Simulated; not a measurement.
Reactions of BBrH$_{2}$S$_{2}$, SMILES `SB(S)Br`.

Calculated with an electronic-structure code (gas phase, PBE0-D4/def2-TZVP geometries, no zero-point term in ΔE). CBS: MP2 limit from def2 TZ/QZ plus the TZ coupled-cluster correction, frozen cores. This one scheme is used for every species. For Br, Ga outer-core shells are correlated without core-valence functions, which leaves a few kJ/mol of doubt a bond. Scalar relativity is left out up to krypton. Each species was taken in one conformer, which may not be the lowest. Close contacts that the SMILES don't draw, and that count in the energies: Br···B 2.28 Å in `BC(F)Br`.

(1) Order these by ΔE at CCSD(T)/CBS, lowest first. (Best estimate.)
A. `SB(S)Br` + `CC[CH2][ZnH]` → `CCB(S)Br` + `S[CH2][ZnH]`
B. `SB(S)Br` + `CO[SiH](O)Cl` → `COB(S)Br` + `O[SiH](S)Cl`
C. `SB(S)Br` + `C[CH2][Ga]([OH])[OH]` → `CCB(S)Br` + `[OH][Ga]([OH])[SH]`
D. `SB(S)Br` + `BC(F)F` → `FB(S)S` + `BC(F)Br`
E. `SB(S)Br` + `COC(C)C` → `COB(S)S` + `CC(C)Br`

Largest T1 diagnostic: 0.014, for `S[CH2][ZnH]`.

## Answers

(1) D (-0.94 eV), E (-0.68 eV), C (-0.38 eV), B (-0.05 eV), A (+0.64 eV).

Wall times of runs on species here: PBE0-D4/def2-TZVP vibrational analysis (11 runs), 67 s to 3.9 min each. They ran on 2 to 4 threads of Arm Neoverse V1 or Arm Neoverse V2 (where recorded). Some shared hosts; development build.
